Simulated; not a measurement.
System: GaCl (charge 0, singlet). SMILES: [Cl][Ga]
Geometry: optimised at B3LYP-D3(BJ)/def2-TZVP.

Wanted: vertical triplet-singlet gap, E(triplet) - E(singlet), in eV. Set-up: each state is the SCF solution reached for its charge and spin; spin-orbit terms left out; non-relativistic; open shells spin-unrestricted; 6-31G* and kin with 6d, 5d where marked. First-principles rows: single points at B3LYP-D3(BJ) geometries. Levels can end on unlike triplets.

```
species            coefficient  E at PBE/6-31G*, Eh  E at wB97M-V/def2-TZVPD, Eh
-----------------  -----------  ----------------------------  ------------------------------------
charge 0, triplet           +1                   -2384.22221                           -2384.87560
charge 0, singlet           -1                   -2384.35504                           -2385.01143
```

 1 Eh = 27.2114 eV.

### Question
Work the quantity out at each level.

### Answer

- PBE/6-31G*: the sum of coefficient times E is 0.13283 Eh, or 3.614 eV. Result: 3.61 eV.
- wB97M-V/def2-TZVPD: the sum of coefficient times E is 0.13583 Eh, or 3.696 eV. Result: 3.70 eV.
